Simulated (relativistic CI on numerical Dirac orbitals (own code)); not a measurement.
# Forbidden transitions in Cn LXXXVI

Computed by Dirac-Coulomb-Breit CI, separate exchange-only KLI orbitals for each configuration, QED by a radiative potential, unscaled Slater integrals (own radial code, finite nucleus).

Configurations in the expansion (outside the closed core [Ne]): 3s²3p⁶3d⁹, 3s²3p⁵3d¹⁰, 3s3p⁶3d¹⁰, 3s²3p⁶3d⁸4s, 3s²3p⁶3d⁸4p, 3s²3p⁶3d⁸4d, 3s²3p⁴3d¹⁰4s, 3s²3p⁵3d⁹4s, 3s²3p⁶3d⁸4f, 3s²3p⁶3d⁷4s², 3s²3p⁴3d¹⁰4p, 3s²3p⁵3d⁹4p, 3s²3p⁶3d⁷4s4p, 3s²3p⁴3d¹⁰4d, 3s²3p⁶3d⁷4s4d, 3s²3p⁶3d⁸5s. Levels of other configurations are missing.

| λ vac (nm) | Lower | Upper | Type | A (s⁻¹) | log gf |
| --- | --- | --- | --- | --- | --- |
| 0.21647 | 3s²3p⁶3d⁹ ²D5/2 [1] | 3s²3p⁶3d⁸4d ²D5/2 [100] | E2 | 2.92e+11 | -2.91 |
| 0.21744 | 3s²3p⁶3d⁹ ²D3/2 [2] | 3s²3p⁶3d⁸4d ²F7/2 [168] | E2 | 3.79e+11 | -2.67 |
| 0.21752 | 3s²3p⁶3d⁹ ²D5/2 [1] | 3s²3p⁶3d⁸4d ²P3/2 [89] | E2 | 7.09e+11 | -2.70 |
| 0.21756 | 3s²3p⁶3d⁹ ²D3/2 [2] | 3s²3p⁶3d⁸4d ²D5/2 [166] | E2 | 5.55e+11 | -2.63 |
| 0.21789 | 3s²3p⁶3d⁹ ²D5/2 [1] | 3s²3p⁶3d⁸4d ²F7/2 [85] | E2 | 3.00e+11 | -2.77 |
| 0.21801 | 3s²3p⁶3d⁹ ²D3/2 [2] | 3s²3p⁶3d⁸4d ⁴D7/2 [162] | E2 | 1.63e+11 | -3.03 |
| 0.21809 | 3s²3p⁶3d⁹ ²D5/2 [1] | 3s²3p⁶3d⁸4d ²D5/2 [84] | E2 | 3.27e+11 | -2.85 |
| 0.21827 | 3s²3p⁶3d⁹ ²D5/2 [1] | 3s²3p⁶3d⁸4d ⁴F9/2 [83] | E2 | 5.16e+11 | -2.43 |
| 0.21834 | 3s²3p⁶3d⁹ ²D3/2 [2] | 3s²3p⁶3d⁸4d ²D3/2 [159] | E2 | 3.06e+11 | -3.06 |
| 0.21862 | 3s²3p⁶3d⁹ ²D5/2 [1] | 3s²3p⁶3d⁸4d ²P3/2 [80] | E2 | 3.17e+11 | -3.04 |
| 0.22973 | 3s²3p⁶3d⁹ ²D5/2 [1] | 3s²3p⁵3d⁹4p ²P1/2 [62] | E2 | 7.67e+11 | -2.92 |
| 0.22977 | 3s²3p⁶3d⁹ ²D5/2 [1] | 3s²3p⁵3d⁹4p ²D3/2 [61] | E2 | 3.47e+11 | -2.96 |
| 0.23057 | 3s²3p⁶3d⁹ ²D5/2 [1] | 3s²3p⁵3d⁹4p ²F7/2 [60] | E2 | 6.18e+11 | -2.40 |
| 0.23086 | 3s²3p⁶3d⁹ ²D3/2 [2] | 3s²3p⁵3d⁹4p ²G7/2 [109] | E2 | 6.89e+11 | -2.36 |
| 0.23088 | 3s²3p⁶3d⁹ ²D5/2 [1] | 3s²3p⁵3d⁹4p ⁴P5/2 [59] | E2 | 3.42e+11 | -2.78 |
| 0.23154 | 3s²3p⁶3d⁹ ²D3/2 [2] | 3s²3p⁵3d⁹4p ⁴F5/2 [106] | E2 | 4.53e+11 | -2.66 |
| 0.23175 | 3s²3p⁶3d⁹ ²D5/2 [1] | 3s²3p⁵3d⁹4p ²F5/2 [58] | E2 | 3.99e+11 | -2.71 |
| 0.23175 | 3s²3p⁶3d⁹ ²D5/2 [1] | 3s²3p⁵3d⁹4p ²P3/2 [57] | E2 | 3.10e+11 | -3.00 |
| 0.23242 | 3s²3p⁶3d⁹ ²D5/2 [1] | 3s²3p⁵3d⁹4p ²G9/2 [56] | E2 | 6.66e+11 | -2.27 |
| 0.30868 | 3s²3p⁶3d⁹ ²D5/2 [1] | 3s²3p⁶3d⁸4s ²F7/2 [6] | E2 | 2.00e+11 | -2.64 |

Terms are leading LS components. Brackets give the number of a level in order of energy, since labels repeat. The list gives strong lines, with weight on those to low levels, among the lowest 200 of 933 levels, so that lines to higher ones, which can be the strongest, are missing. Levels whose partners in the same complex of configurations lie outside the list can be far off, and so can their lines. Rates are taken at the computed energies, electric ones in the length gauge.

At this charge energies of transitions that change n are usually good to better than 1 %, and those within a shell (Δn = 0) to a few per cent.

LS names give the leading component of a level, which can be under half, so a name can repeat, a term be missing and a line seem to break the LS rules.

Run time: the run behind this took 1 s of wall time on one thread (processor not recorded).
